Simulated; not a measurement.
H5BNSi, SMILES `N[B-][SiH3]` (charge -1, multiplicity 3).

Cartesian coordinates (Å):
SMILES: N[B-][SiH3]
```xyz
8

N      1.9153     0.3096     0.1182
B      0.6673    -0.2970     0.5807
Si    -1.2142    -0.3131     0.0830
H      2.2876     0.0032    -0.7737
H      2.0089     1.3163     0.1949
H     -2.0087     0.9995     0.1002
H     -2.0327    -1.1833     0.9980
H     -1.6234    -0.8352    -1.3012
```
Charge -1, spin multiplicity 3.

Task: Give the CASSCF energy and the corrected energy for frozen-core SC-NEVPT2@CASSCF(2e,2o)/aug-cc-pVTZ // PBE0-D3(BJ)/def2-TZVPD.

Result: 
CASSCF energy: -370.9449 Ha
corrected energy: -371.3978 Ha
